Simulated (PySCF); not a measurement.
Family: adamantane-like sesquioxide and sesquichalcogenide cages. All species are isolated molecules in the gas phase. Each species was relaxed from one start; no search for lower structures was made at this level. Multiplicities of some members were assumed. In the def2 sets, heavy atoms carry core potentials.

Level of theory: PBE-D3(BJ)/def2-SVP // B3LYP-D3(BJ)/def2-SVP (PySCF). All candidates: neutral, multiplicity 1. 

```yaml
LUMO: -3.42 eV
dipole_moment: 0.01 D
HOMO: -5.89 eV
```

**Question.** Name which member has these values.
A. Al4O6
B. Sb4S6
C. Bi4O6
D. As4Se6

**Answer.** D, As4Se6. The others give Sb4S6: -3.43 eV, 0.00 D, -6.13 eV; Bi4O6: -2.00 eV, 0.00 D, -5.80 eV; Al4O6: -3.80 eV, 0.00 D, -6.27 eV
